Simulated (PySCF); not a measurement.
A GIAO shielding run with PySCF 2.14.0 with density-fitted response routines (density fitting, non-relativistic, gas phase) on SMILES [H][Ga]([H])[c]1ccccc1, C6H7Ga:

```
$ OMP_NUM_THREADS=1 python probes_run.py task.json out

{"job": {"kind": "nmr", "xc": "PBE", "basis": {"default": "pcSseg-1", "Ga": "pcSseg-2"}, "pop": false}, "charge": 0, "multiplicity": 1}
Ga     1.398610     2.329001    -0.008102
H      2.292094     2.691867     1.233811
H      1.288770     3.280398    -1.255188
C      0.396475     0.652745    -0.001647
C      0.464171    -0.228688     1.091962
C     -0.254189    -1.423121     1.102115
C     -1.057824    -1.759235     0.012532
C     -1.141066    -0.901064    -1.084071
C     -0.420255     0.291932    -1.088111
H      1.090510     0.021942     1.953969
H     -0.188665    -2.095199     1.961596
H     -1.622374    -2.695156     0.018046
H     -1.770388    -1.164403    -1.938039
H     -0.495309     0.955170    -1.955652
```

Hardware: 1 thread of an Arm Neoverse N1, shared host. The job also computes ring-centre shieldings.

(1) How large is the calculation?

(2) How long does it take, and how much memory does it need?

(3) And these other runs on the same molecule and hardware: GIAO shielding at B3LYP/pcSseg-1 (pcSseg-2 on Ga); GIAO shielding at PBE0/pcSseg-1 (pcSseg-2 on Ga); spin–spin coupling at PBE/pcJ-1 (pcSseg-1 on Ga)?

## Answers

(1) 74 electrons, 200 basis functions and 1004 auxiliary functions.

(2) 64 s of wall time, with 14 SCF cycles; peak memory 1.1 GiB. Times on a shared host scatter by some tens of per cent.

(3) B3LYP/pcSseg-1 (pcSseg-2 on Ga): 200 functions, 50 s; PBE0/pcSseg-1 (pcSseg-2 on Ga): 200 functions, 68 s; PBE/pcJ-1 (pcSseg-1 on Ga): 273 functions, 74 s.
